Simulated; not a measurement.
The numbers below are computed, except where a source is named.
Mean orbital radii <r> (bohr) of the curium ion Cm+, [Rn] 5f7 7s2, of relativity; Dirac values are averaged over j with weights 2j + 1. Spin-unpolarised spherical Kohn-Sham, PBE, point nucleus unless stated (finite: rms radius 5.8153 fm), a radial shooting solver on a logarithmic mesh with Libxc functionals. A level marked "c x" has the speed of light scaled by that factor and shares open shells by 2j + 1; other Dirac levels either fill j = l - 1/2 first or share by 2j + 1.

| shell | non-rel. |
|---|---|
| 4p | 0.3444 |
| 4d | 0.3389 |
| 4f | 0.3225 |
| 5s | 0.7050 |
| 5p | 0.7320 |
| 5d | 0.8048 |
| 6s | 1.572 |
| 6p | 1.759 |
| 5f | 1.112 |
| 6d (empty) | 2.554 |
| 7s | 3.981 |
| 7p (empty) | 4.748 |

Give the values at the level "Dirac, c x 3".

Answer. 
shell       Dirac, c x 3  change of magnitude (%)
4p                0.3420                    -0.70
4d                0.3384                    -0.14
4f                0.3230                    +0.15
5s                0.6959                    -1.28
5p                0.7274                    -0.62
5d                0.8047                    -0.02
6s                 1.550                    -1.40
6p                 1.749                    -0.56
5f                 1.122                    +0.83
6d (empty)         2.572                    +0.72
7s                 3.936                    -1.11
7p (empty)         4.739                    -0.18

Timing: of two timed runs behind this, the shorter took 0.16 s of wall time and the longer 0.26 s, on one thread (processor not recorded).
